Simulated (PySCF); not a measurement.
singlet silylene (H₂Si), singlet, geometry from GFN2-xTB.

The PySCF input:
```python
from pyscf import gto, scf, mp

mol = gto.Mole()
mol.atom = '''
    Si   -0.006668   -0.002780    0.122759
    H     0.047787    1.131724   -0.834069
    H     0.045568   -1.092808   -0.884561
'''
mol.basis = 'aug-cc-pvdz'
mol.charge = 0
mol.spin = 0
mol.verbose = 4
mol.build()

mf = scf.RHF(mol)
mf.kernel()

pt = mp.MP2(mf, frozen=5)
pt.kernel()
print('E(MP2) = %.10f' % pt.e_tot)
```

Predict the total energy from MP2/aug-cc-pVDZ (PySCF).

-290.1103 Eh

Give the SCF-reference HOMO energy at the level MP2/aug-cc-pVDZ.

-8.99 eV

What MP2 correlation energy does MP2/aug-cc-pVDZ give?

-0.0922 Eh

Predict the SCF-reference Mulliken (on the basis functions themselves) charges in atom order from MP2/aug-cc-pVDZ.

Si1 0.13, H2 -0.06, H3 -0.06

What is the computed nuclear repulsion energy (MP2/aug-cc-pVDZ)?

10.2148 Eh
